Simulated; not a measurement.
Values are calculated unless marked as measured or tabulated.
Task: These are the eigenvalues of the occupied orbitals of an atom or ion with whole-number occupations (hartree). Level of theory: scalar-relativistic Kohn-Sham, PW91, spin-polarised, spherical densities, point nucleus (a radial shooting solver on a logarithmic mesh with Libxc functionals).

orbital  eigenvalue
1s down   -4498.790
1s up     -4498.790
2s up     -848.0384
2s down   -848.0379
2p up     -698.4425
2p down   -698.4421
3s up     -215.5413
3s down   -215.5207
3p up     -174.2657
3p down   -174.2443
3d up     -139.8049
3d down   -139.7881
4s up     -55.55324
4s down   -55.53969
4p up     -42.09164
4p down   -42.08035
4d up     -29.00824
4d down   -28.99585
4f up     -15.29167
4f down   -15.27189
5s up     -12.40815
5s down   -12.34075
5p up      -8.21495
5p down    -8.12525
5d up      -3.92492
5d down    -3.81320
6s up      -1.84126
6s down    -1.72473
6p up      -0.85372
6p down    -0.76454
7s up      -0.14896
7s down    -0.13263
5f up      -0.10908

Which element is it, and in what charge state? The configuration may be excited. Open shells, if any, are filled with parallel spins first.

Result: Z = 94, plutonium, charge 0: Pu in [Rn] 5f6 7s2. The list shows which subshells hold electrons but not how many an open one holds; the 1s level, -4498.8 hartree, gives Z - s = 94.9 by -(Z - s)^2/2, which with screening and relativity narrows Z to a few neighbours, and the depths of the outer levels then fix element, charge and occupations together.

Cost: the calculation behind this took 0.56 s (wall time) on one thread (processor not recorded).
